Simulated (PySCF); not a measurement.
A side-by-side comparison of computed properties.

First species: pivaloyl fluoride, C5H9FO.
Structure used (PBE0-D3(BJ)/def2-SVP), in Å, numbered top down from 1:
```xyz
16
C5H9FO angstrom
C      0.1914    1.3551   -0.6815
C     -0.0566    0.0370    0.0445
C     -0.4902   -1.0557   -0.9423
C      1.1996   -0.4128    0.8030
C     -1.1753    0.2390    1.0429
O     -1.8030    1.2189    1.2575
F     -1.4303   -0.8893    1.7320
H      0.4657    2.1518    0.0248
H      1.0105    1.2350   -1.4062
H     -0.7067    1.6856   -1.2226
H      0.3073   -1.2181   -1.6830
H     -1.4028   -0.7651   -1.4849
H     -0.6821   -2.0071   -0.4265
H      1.5306    0.3548    1.5191
H      1.0211   -1.3468    1.3540
H      2.0178   -0.5845    0.0873
```

Second species: Si(vinyl)2Me2, C₆H₁₂Si.
InChI=1S/C6H12Si/c1-5-7(3,4)6-2/h5-6H,1-2H2,3-4H3

Levels: PBE0/def2-SVPD for HOMO energy, LUMO energy, HOMO–LUMO gap and static isotropic polarisability; TDDFT PBE0/def2-SVPD for lowest singlet excitation. Geometries: PBE0-D3(BJ)/def2-SVP. Each structure is a single optimised conformer of the isolated species, non-relativistic unless stated. Electronic properties by PySCF.

The conformers computed, where there is a choice (atom-mapped SMILES and torsion angles):
- `[CH3:1][C:2]([CH3:3])([CH3:4])[C:5](=[O:6])[F:7]`: C1–C2–C5–O6 1°

Values for the first species:

| Quantity | Value |
| --- | --- |
| HOMO energy | -8.74 eV |
| LUMO energy | -0.42 eV |
| HOMO–LUMO gap | 8.32 eV |
| Lowest singlet excitation | 5.97 eV |
| Static isotropic polarisability | 64.2 au |

Estimate the same properties for the second species, and the change in each.

```json
{"property": "HOMO energy", "first": "-8.74 eV", "second": "-7.51 eV", "second less first": "+1.23 eV"}
{"property": "LUMO energy", "first": "-0.42 eV", "second": "-0.40 eV", "second less first": "+0.02 eV"}
{"property": "HOMO–LUMO gap", "first": "8.32 eV", "second": "7.11 eV", "second less first": "-1.21 eV"}
{"property": "lowest singlet excitation", "first": "5.97 eV", "second": "6.12 eV", "second less first": "+0.15 eV"}
{"property": "static isotropic polarisability", "first": "64.2 au", "second": "99.4 au", "second less first": "+35.2 au"}
```

On the first: In wavenumbers S1 is 48200 cm⁻¹ (1 eV = 8065.54 cm⁻¹). No computed singlet falls in the visible range (750 to 380 nm, 1.65 to 3.26 eV); S1 lies 2.71 eV above its blue end.

On the second: S1 lies 0.99 eV below the HOMO–LUMO gap; its leading configuration is HOMO→LUMO, weight 0.83. The polarisability is 14.73 Å³ as a volume (1 au = 0.148185 Å³), or 1.60 au for each of the 62 electrons.

Of two timed runs behind this (TDDFT PBE0/def2-SVPD; inputs of 16 to 19 atoms), the shorter took 30 s of wall time and the longer 1.9 min, on one thread of AMD EPYC or Arm Neoverse V2. The hosts were shared with other jobs.
